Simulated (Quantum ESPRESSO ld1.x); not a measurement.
Task: The mean radii <r> (bohr) of the occupied orbitals of an atom or ion are listed with their occupations. Method: Dirac Kohn-Sham, relativistic LDA (MacDonald-Vosko exchange, VWN5 correlation), spin-unpolarised, spherical densities, point nucleus; computed with ld1.x of Quantum ESPRESSO 7.5.

orbital      occ.      <r>
1s1/2           2  0.01510
2s1/2           2  0.06273
2p1/2           2  0.05122
2p3/2           4  0.06058
3s1/2           2   0.1628
3p1/2           2   0.1534
3p3/2           4   0.1704
3d3/2           4   0.1473
3d5/2           6   0.1524
4s1/2           2   0.3538
4p1/2     1.66667   0.3527
4p3/2     3.33333   0.3857
4d3/2           4   0.3829
4d5/2           6   0.3927
4f5/2           6   0.3810
4f7/2           8   0.3856
5f5/2    0.428571   0.8603
5f7/2    0.571429   0.8654

Name the element and its charge. Open shells, if any, are shared by 2j + 1.

Result: Z = 86, radon, charge +26: Rn26+ in [Ar] 3d10 4s2 4p5 4d10 4f14 5f1. The 1s radius gives Z: for a bare nucleus <r> = (2 gamma + 1)/(2Z) with gamma = sqrt(1 - (Z/c)^2), 0.01487 bohr for Z = 86, and screening makes it slightly larger (0.01510 here). The occupations add up to 60, and the charge is Z minus that.

The run behind this took 0.92 s on one thread (processor not recorded).
